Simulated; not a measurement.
The numbers below are computed, except where a source is named.
All-electron atom: F+ in [He] 2s1 2p4 3d1 (not the ground configuration).

Level of theory: scalar-relativistic Kohn-Sham, PBEsol, spin-polarised, spherical densities, point nucleus; open shells are filled with parallel spins first (a radial shooting solver on a logarithmic mesh with Libxc functionals).

Energy parts (eV):
total: -2641.566
kinetic: 2640.504
electron-nucleus: -6111.867
Hartree: 1076.526
exchange-correlation: -246.729

Orbitals (lengths in bohr, moments of r in powers of bohr; r(90%) holds 90 % of the orbital's charge):
orbital  occ.  eigenvalue (eV)  r(90%)   <1/r>     <r^4>     <r>
1s up       1        -701.2638   0.316   8.615  0.004650  0.1767
1s down     1        -698.3144   0.315   8.628  0.004580  0.1762
2s up       1         -63.6334    1.44   1.593     1.812  0.9138
2s down     0         -56.0152    1.49   1.546     2.122  0.9420
2p up       3         -44.6877    1.49   1.480     2.137  0.8889
2p down     1         -37.1780    1.58   1.429     2.804  0.9350
3d up       1          -4.6008    7.31  0.2498      1183   4.798

The highest occupied level is 3d up at -4.601 eV. The configuration is held as typed, so some empty levels lie below it. The density falls to 0.001 e/bohr^3 at r = 4.22 bohr. Spin moment in Bohr magnetons: 4. Summed over all electrons, <r^2> = 31.82 bohr^2, which gives a Langevin (diamagnetic) susceptibility term of -25.2 x 10^-6 cm^3/mol.

Run time: the run behind this took 0.1 s on one thread of AMD EPYC 7R43. The host was shared with other jobs, which can slow a run.
